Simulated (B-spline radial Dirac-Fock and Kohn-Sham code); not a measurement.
**6p1/2 photoionisation of Pa⁵⁺ near threshold**

System: Pa⁵⁺ in the configuration 1s2 2s2 2p6 3s2 3p6 3d10 4s2 4p6 4d10 4f14 5s2 5p6 5d10 6s2 6p6. The computed 6p1/2 threshold is 82.85 eV; without correlation, outer thresholds are uncertain by 1 to 2 eV.

The run's input, task.json:

```json
{"items": [{
  "Z": 91,
  "q": 5,
  "cfg": [[1, 0, 2], [2, 0, 2], [2, 1, 6], [3, 0, 2], [3, 1, 6], [3, 2, 10], [4, 0, 2], [4, 1, 6], [4, 2, 10], [4, 3, 14], [5, 0, 2], [5, 1, 6], [5, 2, 10], [6, 0, 2], [6, 1, 6]],
  "A": 231,
  "rrms": 5.6995,
  "do": ["binding", "quiet", "photo", "scan"],
  "hv": [32.5, 105.0, 1000, 1100.0, 1660.0, 2000, 2984.4, 6000, 13700.0, 25200.0, 25300.0, 30000, 59318.2, 80000, 100000, 118000.0]
}]}
```

Launch: `python xray_run.py task.json out`

Calculated with a B-spline atomic structure program, using independent-particle photoionisation in a Dirac-Hartree-Slater potential with a Latter tail, all multipoles, thresholds from Dirac-Fock ΔSCF. Interchannel coupling and autoionising resonances are not included, so magnitudes near threshold are approximate.

```
kinetic energy (eV)   σ (Mb)     β
                1.5    0.538  1.87
                1.9    0.531  1.86
                2.3    0.521  1.85
                2.9    0.510  1.83
                3.7    0.496  1.81
                4.6    0.479  1.79
                5.7    0.460  1.77
                7.2    0.437  1.74
                9.0    0.411  1.70
               11.2    0.382  1.66
               14.0    0.351  1.61
               17.5    0.313  1.54
               21.9    0.269  1.46
               27.4    0.228  1.37
               34.2    0.187  1.26
               42.8    0.150  1.13
               53.5    0.117  0.97
               66.9   0.0886  0.80
               83.7   0.0659  0.61
              104.7   0.0482  0.41
              130.9   0.0349  0.23
              163.6   0.0252  0.08
              204.6   0.0183  0.00
              255.8   0.0135  0.00
              319.9   0.0103  0.11
              400.0  0.00806  0.32
```

The cross section shows no minimum in this range. It is largest at the lowest energy, 0.538 Mb. β ranges from 0.00 (at 255.8 eV) to 1.87.
